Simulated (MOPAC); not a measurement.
MOPAC input (MNDO):

```
MNDO PRECISE GNORM=0.05 LET XYZ CHARGE=1 GEO-OK AUX(PRECISION=9) THREADS=1
H4BrO

Br    0.42877900 1    0.09205900 1    0.55726900 1
H    -0.38460800 1    1.11982300 1    1.13864600 1
O    -1.38649400 1   -0.34871600 1   -1.87152700 1
H    -1.80168300 1   -1.23196200 1   -1.90147100 1
H    -0.97347100 1   -0.11130900 1   -2.72384800 1
H    -0.75555500 1   -0.20886900 1   -1.04554100 1
```

Output:

```
 *******************************************************************************
 **                                                                           **
 **                              MOPAC v23.2.5                                **
 **                                                                           **
 *******************************************************************************
 ** MOPAC's Digital Object Identifier: https://doi.org/10.5281/zenodo.6511958 **
 **                                                                           **
 ** Please cite the open-source release paper for use of this MOPAC version:  **
 ** J. E. Moussa and J. J. P. Stewart (2026)                                  **
 ** MOPAC: An open-source semiempirical molecular orbital program             **
 ** J. Open Source Softw., 11(119), 8025, https://doi.org/10.21105/joss.08025 **
 *******************************************************************************

                              MNDO CALCULATION RESULTS

 *******************************************************************************
 *  MNDO       - The MNDO Hamiltonian to be used
 *  GEO-OK     - OVERRIDE INTERATOMIC DISTANCE AND OTHER SAFETY CHECKS
 *
 *
 *
 *                 CHARGE ON SYSTEM = +1
 *
 *
 *
 *  LET        - OVERRIDE SOME SAFETY CHECKS
 *  PRECISE    - TIGHTER CRITERIA TO BE USED
 *  XYZ        - CARTESIAN COORDINATE SYSTEM TO BE USED
 *  GNORM      - EXIT WHEN GRADIENT NORM DROPS BELOW 0.050
 *  AUX        - OUTPUT AUXILIARY INFORMATION
 *******************************************************************************
MNDO PRECISE GNORM=0.05 LET XYZ CHARGE=1 GEO-OK AUX(PRECISION=9) THREADS=1
 H4BrO

   ATOM   CHEMICAL          X               Y               Z
  NUMBER   SYMBOL      (ANGSTROMS)     (ANGSTROMS)     (ANGSTROMS)

     1      Br          0.42877900  *   0.09205900  *   0.55726900  *
     2       H         -0.38460800  *   1.11982300  *   1.13864600  *
     3       O         -1.38649400  *  -0.34871600  *  -1.87152700  *
     4       H         -1.80168300  *  -1.23196200  *  -1.90147100  *
     5       H         -0.97347100  *  -0.11130900  *  -2.72384800  *
     6       H         -0.75555500  *  -0.20886900  *  -1.04554100  *

          CARTESIAN COORDINATES

    NO.       ATOM           X           Y           Z

     1        Br          0.4288      0.0921      0.5573
     2         H         -0.3846      1.1198      1.1386
     3         O         -1.3865     -0.3487     -1.8715
     4         H         -1.8017     -1.2320     -1.9015
     5         H         -0.9735     -0.1113     -2.7238
     6         H         -0.7556     -0.2089     -1.0455

  H: (MNDO): M.J.S. DEWAR, W. THIEL, J. AM. CHEM. SOC., 99, 4899, (1977)
  O: (MNDO): M.J.S. DEWAR, W. THIEL, J. AM. CHEM. SOC., 99, 4899, (1977)
 Br: (MNDO): M.J.S.DEWAR, E.F. HEALY, J. COMP. CHEM., 4, 542, (1983)

           Empirical Formula: H4 O Br  =     6 atoms

      MOLECULAR POINT GROUP   :   Cs

      RHF CALCULATION, NO. OF DOUBLY OCCUPIED LEVELS = 8

          Geometry optimization using EF

          DIAGONAL MATRIX USED AS START HESSIAN

 CYCLE:     1  GRAD.:    65.554 HEAT:  140.9398
 CYCLE:     2  GRAD.:   323.343 HEAT:  156.4590
 CYCLE:     3  GRAD.:   277.466 HEAT:  153.1993
 CYCLE:     4  GRAD.:   121.226 HEAT:  145.2315
 CYCLE:     5  GRAD.:    84.458 HEAT:  140.1991
 CYCLE:     6  GRAD.:   104.357 HEAT:  142.0623
 CYCLE:     7  GRAD.:    35.026 HEAT:  137.7756
 CYCLE:     8  GRAD.:    12.883 HEAT:  137.3182
 CYCLE:     9  GRAD.:    10.443 HEAT:  137.0701
 CYCLE:    10  GRAD.:    95.128 HEAT:  138.0853
 CYCLE:    11  GRAD.:    27.644 HEAT:  136.3548
 CYCLE:    12  GRAD.:    10.595 HEAT:  136.0256
 CYCLE:    13  GRAD.:     4.259 HEAT:  135.7780
 CYCLE:    14  GRAD.:     6.286 HEAT:  135.4645
 CYCLE:    15  GRAD.:     5.088 HEAT:  135.3658
 CYCLE:    16  GRAD.:     2.166 HEAT:  135.3107
 CYCLE:    17  GRAD.:     1.447 HEAT:  135.3039
 CYCLE:    18  GRAD.:     1.361 HEAT:  135.2952
 CYCLE:    19  GRAD.:     1.255 HEAT:  135.2779
 CYCLE:    20  GRAD.:     1.328 HEAT:  135.2519
 CYCLE:    21  GRAD.:     2.592 HEAT:  135.2314
 CYCLE:    22  GRAD.:     4.562 HEAT:  135.2416
 CYCLE:    23  GRAD.:     1.337 HEAT:  135.2251
 CYCLE:    24  GRAD.:     1.088 HEAT:  135.2226
 CYCLE:    25  GRAD.:     5.014 HEAT:  135.2293
 CYCLE:    26  GRAD.:     0.754 HEAT:  135.2151
 CYCLE:    27  GRAD.:     0.567 HEAT:  135.2129
 CYCLE:    28  GRAD.:     2.123 HEAT:  135.2073
 CYCLE:    29  GRAD.:     2.290 HEAT:  135.2010
 CYCLE:    30  GRAD.:    68.654 HEAT:  137.1487
 CYCLE:    31  GRAD.:     1.905 HEAT:  135.1944
 CYCLE:    32  GRAD.:     1.043 HEAT:  135.1909
 CYCLE:    33  GRAD.:     4.880 HEAT:  135.1679
 CYCLE:    34  GRAD.:     9.095 HEAT:  135.1646
 CYCLE:    35  GRAD.:     2.162 HEAT:  135.1455
 CYCLE:    36  GRAD.:     1.674 HEAT:  135.1321
 CYCLE:    37  GRAD.:    22.999 HEAT:  135.2757
 CYCLE:    38  GRAD.:     1.063 HEAT:  135.1234
 CYCLE:    39  GRAD.:     0.455 HEAT:  135.1181
 CYCLE:    40  GRAD.:    50.603 HEAT:  136.1531
 CYCLE:    41  GRAD.:     0.471 HEAT:  135.1153
 CYCLE:    42  GRAD.:     0.656 HEAT:  135.1130
 CYCLE:    43  GRAD.:   156.798 HEAT:  150.3524
 CYCLE:    44  GRAD.:     8.981 HEAT:  135.1168
 CYCLE:    45  GRAD.:     6.458 HEAT:  135.0754
 CYCLE:    46  GRAD.:     2.543 HEAT:  135.0664
 CYCLE:    47  GRAD.:     0.909 HEAT:  135.0627
 CYCLE:    48  GRAD.:     0.788 HEAT:  135.0619
 CYCLE:    49  GRAD.:     0.725 HEAT:  135.0613
 CYCLE:    50  GRAD.:     0.699 HEAT:  135.0594
 CYCLE:    51  GRAD.:     0.555 HEAT:  135.0579
 CYCLE:    52  GRAD.:     1.967 HEAT:  135.0542
 CYCLE:    53  GRAD.:     2.409 HEAT:  135.0520
 CYCLE:    54  GRAD.:     5.317 HEAT:  135.0473
 CYCLE:    55  GRAD.:     3.724 HEAT:  135.0396
 CYCLE:    56  GRAD.:     2.261 HEAT:  135.0318
 CYCLE:    57  GRAD.:     7.189 HEAT:  135.0377
 CYCLE:    58  GRAD.:     1.701 HEAT:  135.0270
 CYCLE:    59  GRAD.:     1.596 HEAT:  135.0250
 CYCLE:    60  GRAD.:     3.624 HEAT:  135.0231
 CYCLE:    61  GRAD.:     1.877 HEAT:  135.0209
 CYCLE:    62  GRAD.:     1.265 HEAT:  135.0181
 CYCLE:    63  GRAD.:     1.924 HEAT:  135.0139
 CYCLE:    64  GRAD.:     1.178 HEAT:  135.0120
 CYCLE:    65  GRAD.:     0.721 HEAT:  135.0111
 CYCLE:    66  GRAD.:     1.287 HEAT:  135.0105
 CYCLE:    67  GRAD.:     2.867 HEAT:  135.0098
 CYCLE:    68  GRAD.:     1.619 HEAT:  135.0084
 CYCLE:    69  GRAD.:     0.805 HEAT:  135.0073
 CYCLE:    70  GRAD.:     0.358 HEAT:  135.0061
 CYCLE:    71  GRAD.:     1.515 HEAT:  135.0058
 CYCLE:    72  GRAD.:     0.192 HEAT:  135.0053
 CYCLE:    73  GRAD.:     0.257 HEAT:  135.0052
 CYCLE:    74  GRAD.:     0.900 HEAT:  135.0051
 CYCLE:    75  GRAD.:     0.140 HEAT:  135.0049
 CYCLE:    76  GRAD.:     0.172 HEAT:  135.0048
 CYCLE:    77  GRAD.:     2.634 HEAT:  135.0073
 CYCLE:    78  GRAD.:     0.095 HEAT:  135.0047
 CYCLE:    79  GRAD.:     0.065 HEAT:  135.0047
 CYCLE:    80  GRAD.:     2.930 HEAT:  135.0082
 CYCLE:    81  GRAD.:     0.078 HEAT:  135.0046
 CYCLE:    82  GRAD.:     0.063 HEAT:  135.0046
 CYCLE:    83  GRAD.:     0.166 HEAT:  135.0046
 CYCLE:    84  GRAD.:     0.035 HEAT:  135.0046

     GRADIENT =  0.03484 IS LESS THAN CUTOFF =  0.05000

 -------------------------------------------------------------------------------
 MNDO PRECISE GNORM=0.05 LET XYZ CHARGE=1 GEO-OK AUX(PRECISION=9) THREADS=1
 H4BrO

     GEOMETRY OPTIMISED USING EIGENVECTOR FOLLOWING (EF).
     SCF FIELD WAS ACHIEVED

                              MNDO CALCULATION
                                                       MOPAC v23.2.5 Linux

          FINAL HEAT OF FORMATION =        135.00461 KCAL/MOL =     564.85927 KJ/MOL

          COSMO AREA              =         98.04 SQUARE ANGSTROMS
          COSMO VOLUME            =         74.92 CUBIC ANGSTROMS

          GRADIENT NORM           =          0.03484          =       0.01422 PER ATOM
          IONIZATION POTENTIAL    =         15.757009 EV
          HOMO LUMO ENERGIES (EV) =        -15.757 -4.872
          NO. OF FILLED LEVELS    =          8
          MOLECULAR WEIGHT        =         99.9350         POINT GROUP:  Cs

          MOLECULAR DIMENSIONS (Angstroms)

            Atom       Atom       Distance
            H     4    H     2     5.00970
           Br     1    H     6     1.90570
            H     5    H     2     1.55672

          SCF CALCULATIONS        =         85

   ATOM   CHEMICAL          X               Y               Z
  NUMBER   SYMBOL      (ANGSTROMS)     (ANGSTROMS)     (ANGSTROMS)

     1      Br          0.53686632  *   0.15846708  *   0.75513189  *
     2       H          0.35505221  *   1.09162973  *   1.84957019  *
     3       O         -1.61094695  *  -0.49601662  *  -2.29835553  *
     4       H         -1.66060101  *  -1.41002044  *  -1.99438115  *
     5       H         -0.82221830  *  -0.28185494  *  -2.81049098  *
     6       H         -1.85566856  *   0.16352205  *  -1.63806616  *

                             CARTESIAN COORDINATES

   1   Br        0.536866324     0.158467076     0.755131886
   2    H        0.355052206     1.091629734     1.849570194
   3    O       -1.610946951    -0.496016621    -2.298355529
   4    H       -1.660601011    -1.410020438    -1.994381153
   5    H       -0.822218302    -0.281854935    -2.810490985
   6    H       -1.855668565     0.163522052    -1.638066156

           Empirical Formula: H4 O Br  =     6 atoms

      MOLECULAR POINT GROUP   :   Cs

                  EIGENVALUES
 -51.74991 -29.44297 -28.96973 -28.95665 -22.94393 -19.51731 -15.86227 -15.75701
  -4.87154  -3.01508  -2.29169  -2.28388

              NET ATOMIC CHARGES AND DIPOLE CONTRIBUTIONS

  ATOM NO.   TYPE          CHARGE      No. of ELECS.   s-Pop       p-Pop
    1         Br          -0.181429        7.1814     1.98620     5.19523
    2          H           0.181898        0.8181     0.81810
    3          O          -0.022418        6.0224     1.64213     4.38029
    4          H           0.340246        0.6598     0.65975
    5          H           0.340262        0.6597     0.65974
    6          H           0.341441        0.6586     0.65856
 DIPOLE           X         Y         Z       TOTAL
 POINT-CHG.    -7.715    -1.834   -10.244    12.955
 HYBRID         0.366     0.175     0.616     0.737
 SUM           -7.350    -1.659    -9.628    12.226

          ATOMIC ORBITAL ELECTRON POPULATIONS

     Atom    s        px        py        pz
    1 Br   1.98620   1.98503   1.66297   1.54722
    2  H   0.81810
    3  O   1.64213   1.59323   1.25073   1.53633
    4  H   0.65975
    5  H   0.65974
    6  H   0.65856

 **********************
 *                    *
 * JOB ENDED NORMALLY *
 *                    *
 **********************

 == MOPAC DONE ==
```

The dipole moment of an ion depends on the origin.

The geometry given is a B3LYP-D3(BJ)/def2-TZVP minimum.
